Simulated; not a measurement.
**CH6N2Se: structure from calculated spectroscopic constants**

These gas-phase data were calculated for one isomer of CH6N2Se at r2SCAN-D4/def2-SVP (harmonic, unscaled wavenumbers; equilibrium rotational constants with average atomic masses):

| Item | Value |
| --- | --- |
| rotational constants | 11.5, 2.742, 2.301 GHz |
| all wavenumbers above 1500 cm⁻¹ | 3605, 3599, 3514, 3496, 3153, 3074, 1643, 1571 |

Candidates:

(1) `NC(N)[SeH]`, a singlet
(2) `NC[Se]N`, a singlet
(3) `NCN[SeH]`, a singlet

Which candidate do the data belong to?

Candidate (2). 4 modes lie between 3250 and 3800 cm⁻¹, one for each N–H bond, while (3) has 3. 2 modes lie between 2750 and 3290 cm⁻¹, one for each C–H bond, while (1) has 1.

The same quantities for all candidates:

```
     rotational constants (GHz)                     wavenumbers above 1500 cm⁻¹  E above the lowest, r2SCAN-D4/def2-SVP (kcal/mol)
(1)         8.567, 2.611, 2.131  3617, 3616, 3516, 3514, 3126, 2416, 1659, 1625                                                0.0
(2)          11.5, 2.742, 2.301  3605, 3599, 3514, 3496, 3153, 3074, 1643, 1571                                               10.7
(3)         27.83, 1.692, 1.653        3588, 3499, 3495, 3081, 2984, 2381, 1646                                               13.5
```

Harmonic stretches to hydrogen usually lie a few per cent above observed fundamentals. Each candidate is one conformer. Programs: an electronic-structure code.

Cost: 6 timed runs behind this (inputs of 10 atoms) needed 23 s to 2 min of wall time each (median 69 s), on 2 threads of Arm Neoverse V2. Launch command: `dft run input.yaml --threads 2 --pin off --max-ram 4350MiB --events-out events.jsonl --progress --plain --runs-dir runs`. The hosts were shared with other jobs. The program was a development build.
